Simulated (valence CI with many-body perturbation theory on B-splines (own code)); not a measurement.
Level structure of Th⁴⁰⁺

Calculated by valence CI with perturbative core correlation (CI+MBPT): four valence electrons over a frozen Dirac-Fock core [Kr] 4d10, radial functions for each j: 8 s, 8 p, 9 d, 9 f, 6 g, 3 h, 2 i, with the one-electron correlation potential Σ1, the two-electron term Σ2, the three-electron term Σ3, Breit, model QED; selected CI, second order for the rest (own B-spline code, finite nucleus).

The last digits are not significant, and no measured levels were compared; by estimate large intervals hold to a few tenths of a per cent, small ones and those within an open d or f shell to about a per cent. Core correlation moves these levels by up to 7900 cm⁻¹, and in measured spectra 5 to 20 % of such shifts remained as error; rates that hang on mixing are uncertain with them. Only levels of the ground parity were solved; by the run's estimate the other parity begins above the list, which can be wrong where configurations are misplaced.

Levels 46 to 66 of 66, with energies above the lowest level, (4f5/2^4) J=4. "Leading %" is the weight of the configuration and term that name the level; weights of strongly mixed levels are sums over their largest components and can fall short. In the jj column 3d3/2^4 stands for four electrons in 3d with j = 3/2.

| No. | Configuration | Term | J | E (cm⁻¹) | Leading % | Leading jj | g |
| --- | --- | --- | --- | --- | --- | --- | --- |
| 46 | 4f⁴ | ³H | 5 | 285160 | 57 | 4f5/2^2 4f7/2^2 (90 %) | 1.070 |
| 47 | 4f⁴ | ³I | 5 | 287250 | 45 | 4f5/2^2 4f7/2^2 (49 %) | 1.020 |
| 48 | 4f⁴ | ³F | 3 | 287810 | 37 | 4f5/2^2 4f7/2^2 (79 %) | 1.002 |
| 49 | 4f⁴ | ³G | 4 | 288150 | 54 | 4f5/2^2 4f7/2^2 (77 %) | 1.049 |
| 50 | 4f⁴ | ⁵I | 8 | 292590 | 39 | 4f5/2 4f7/2^3 (76 %) | 1.077 |
| 51 | 4f⁴ | ³F | 2 | 296480 | 39 | 4f5/2^2 4f7/2^2 (77 %) | 1.032 |
| 52 | 4f⁴ | ⁵D | 3 | 299050 | 31 | 4f5/2^2 4f7/2^2 (70 %) | 1.116 |
| 53 | 4f⁴ | ⁵D | 0 | 305790 | 52 | 4f5/2^2 4f7/2^2 (88 %) |  |
| 54 | 4f⁴ | ¹L | 8 | 306040 | 53 | 4f5/2^2 4f7/2^2 (92 %) | 1.054 |
| 55 | 4f⁴ | ³K | 7 | 312050 | 62 | 4f5/2^2 4f7/2^2 (96 %) | 1.054 |
| 56 | 4f⁴ | ³F | 3 | 321810 | 49 | 4f5/2 4f7/2^3 (48 %) | 1.123 |
| 57 | 4f⁴ | ³G | 4 | 323100 | 50 | 4f5/2 4f7/2^3 (62 %) | 1.031 |
| 58 | 4f⁴ | ³H | 6 | 324050 | 42 | 4f5/2^2 4f7/2^2 (55 %) | 1.079 |
| 59 | 4f⁴ | ³H | 5 | 324480 | 47 | 4f5/2^2 4f7/2^2 (63 %) | 1.074 |
| 60 | 4f⁴ | ³D | 1 | 324720 | 52 | 4f5/2 4f7/2^3 (93 %) | 0.781 |
| 61 | 4f⁴ | ³L | 9 | 325720 | 70 | 4f5/2 4f7/2^3 (100 %) | 1.076 |
| 62 | 4f⁴ | ³P | 2 | 325930 | 39 | 4f5/2 4f7/2^3 (86 %) | 1.240 |
| 63 | 4f⁴ | ³G | 4 | 330720 | 28 | 4f5/2^2 4f7/2^2 (58 %) | 1.039 |
| 64 | 4f⁴ | ³I | 5 | 333390 | 31 | 4f5/2 4f7/2^3 (80 %) | 1.069 |
| 65 | 4f⁴ | ³F | 3 | 336260 | 44 | 4f5/2 4f7/2^3 (61 %) | 1.148 |
| 66 | 4f⁴ | ³H | 6 | 337260 | 39 | 4f5/2 4f7/2^3 (54 %) | 1.070 |

Where two levels of one J and parity lie close, their mixing, g and order are uncertain.

The calculation behind this took 3.5 min (wall time) on one thread of Intel Xeon 6975P-C (Granite Rapids). The host was shared, so the time is rough.
